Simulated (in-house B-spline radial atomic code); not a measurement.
# Removing one electron from Db VI (Db5+)

Closed shell [Rn] 5f14. Computed with an all-electron radial atomic-structure program (B-spline basis): Koopmans values of Dirac-Hartree-Fock plus a diagonal self-energy, in second order or with its direct term screened (direct RPA, with the hole-particle interaction, or full time-dependent Hartree-Fock), linearised in energy; no-pair Dirac-Coulomb Hamiltonian, finite nucleus. Shifts add to the Koopmans value (the ΔSCF shift is orbital relaxation alone); the final value takes TDHF screening with Breit and QED.

Command:
```bash
python run_mb.py task.json out
```
Settings (nuclear radius in fm, box in bohr, cutoff in hartree):
```
basis_form          2
Z                   105
core_configuration  [Rn] 5f14
rms_radius          5.95995
mass_number         268
speed_of_light      137.036
box_radius          10.79
lmax                7
intervals           61
virtual_cutoff      44100.0
```

Time taken, with all properties: 8.3 min on 1 thread of Arm Neoverse N1 (shared host).

Energies in eV:

```json
{"subshell": "5f7/2", "Koopmans": "85.58", "ΔSCF shift": "-3.318", "second order": "?", "direct RPA": "?", "hole-particle": "?", "TDHF": "?", "Breit + QED": "?", "final": "?"}
{"subshell": "5f5/2", "Koopmans": "89.13", "ΔSCF shift": "-3.544", "second order": "-3.057", "direct RPA": "-0.839", "hole-particle": "-1.275", "TDHF": "-1.270", "Breit + QED": "0.160", "final": "88.02"}
{"subshell": "6p3/2", "Koopmans": "90.80", "ΔSCF shift": "-0.732", "second order": "1.002", "direct RPA": "0.695", "hole-particle": "0.638", "TDHF": "0.717", "Breit + QED": "-0.119", "final": "91.39"}
```

What does the self-energy do to 5f7/2?

It shifts the removal energy by -2.756 eV in second order, -0.707 with direct RPA, -1.121 with the hole-particle term and -1.111 with TDHF screening (quasi-particle weight 0.960); Breit and QED add 0.228 eV. The final value is 84.70 eV, against 86 ± 2 eV (NIST, tabulated theory).
